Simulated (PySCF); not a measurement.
**Spin-rotation constants: `C[C@H]([GeH3])[GeH2][PH2]`, C$_{2}$H$_{11}$Ge$_{2}$P**

Cartesian coordinates in Å; atom numbers follow the order of the lines, from 1:
```xyz
16

C    -0.1592   -1.3359   -0.9778
C    -0.4659   -0.5913    0.3221
Ge   -1.4667    1.0686    0.0010
Ge    1.1679   -0.2510    1.3613
P     2.5297    1.1381    0.0786
H     0.5097   -0.7510   -1.6299
H     0.3382   -2.3011   -0.7867
H    -1.0742   -1.5491   -1.5547
H    -1.1121   -1.2082    0.9713
H    -2.8096    0.7415   -0.6834
H    -0.6549    1.9948   -0.9271
H    -1.7370    1.8037    1.3282
H     1.9253   -1.5805    1.5721
H     0.8218    0.3620    2.7345
H     1.9188    2.3402    0.5493
H     3.5765    1.1871    1.0491
```

Method: PySCF 2.14.0, GIAO B3LYP/pcSseg-1 magnetisability, rotational g tensor and spin-rotation constants, non-relativistic, gas phase. Geometry: PBE0-D3(BJ)/def2-SVP.

The calculation is non-relativistic, which matters for the atoms heavier than Zn.

Question: Give the nuclear spin-rotation constants along the inertial axes (H = +C I·J) beside the isotropic shieldings.

Answer: Rotational constants 2.1079, 0.8208, 0.7442 GHz. A star marks the isotopologue with that one atom substituted, in its own axes.
```tsv
atom	isotope	Caa (kHz)	Cbb (kHz)	Ccc (kHz)	mean (kHz)	σ (ppm)
P5	31P	1.628	0.798	0.790	1.072	582.3
H6	1H	-0.200	-0.020	-0.051	-0.091	30.0
H7	1H	-0.113	-0.027	-0.077	-0.072	30.0
H8	1H	0.000	-0.080	-0.068	-0.049	30.0
H9	1H	-0.199	-0.016	-0.068	-0.095	30.7
H10	1H	0.024	-0.065	-0.059	-0.033	27.5
H11	1H	-0.179	-0.001	-0.048	-0.076	27.8
H12	1H	-0.184	-0.071	0.020	-0.078	27.5
H13	1H	-0.071	-0.022	-0.059	-0.051	27.2
H14	1H	-0.173	-0.071	0.027	-0.072	26.7
H15	1H	-0.182	-0.048	-0.040	-0.090	29.9
H16	1H	-0.029	-0.087	-0.060	-0.059	30.0
C1	13C*	0.325	0.129	0.104	0.186	162.8
C2	13C*	0.321	0.107	0.092	0.173	173.2
Ge3	73Ge*	-0.552	-0.216	-0.208	-0.326	1501.5
Ge4	73Ge*	-0.580	-0.238	-0.221	-0.346	1412.5
```
For the geometry as given, no vibrational averaging.

Question: How do the rotational constants and the g tensor change when H6, H7, H8, H9, H10, H11, H12, H13, H14, H15, H16 are replaced by deuterium?

Answer: Constants 1.7685, 0.7494, 0.6810 GHz; g -0.0104, -0.0051, -0.0041, against -0.0124, -0.0056, -0.0044 before.

Run time: the PySCF run behind this (16 atoms in its input) took 44 s on one thread of Arm Neoverse V1, with a peak memory of 1 GiB. The host was shared with other jobs, which can slow a run.
